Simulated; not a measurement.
BFH2 (SMILES BF) moved off its minimum; all values from the program, cores frozen in correlated methods.
(charge 0, multiplicity 1)
```xyz
4

B     -0.1146    -0.3070    -0.5846
H     -1.0990    -0.4237    -0.9432
H      0.7921    -0.9600    -1.1109
F      0.0624     0.3687     0.5250
```

```csv
level,largest force (eV/Å),on atom,rms difference from CCSD(T)/aug-cc-pVTZ (eV/Å),dipole (D)
HF/def2-TZVPP,4.83,H2,0.329,1.03
PBE/def2-TZVPP,5.01,H2,0.105,0.62
r2SCAN/def2-TZVPP,4.86,H2,0.095,0.69
B3LYP/def2-TZVPP,4.72,H2,0.072,0.76
wB97M-V/def2-TZVPP,4.70,H2,0.070,0.74
MP2/aug-cc-pVTZ,4.80,H2,0.053,0.82
CCSD(T)/aug-cc-pVTZ,4.85,H2,0.000,0.82
```

The differences count from one level among others, with limits of its own. Forces at CCSD(T)/aug-cc-pVTZ (eV/Å):

```csv
atom,Fx,Fy,Fz
B1,4.343,-1.104,0.863
H2,-4.524,-0.168,-1.744
H3,-0.250,0.810,0.490
F4,0.430,0.462,0.391
```
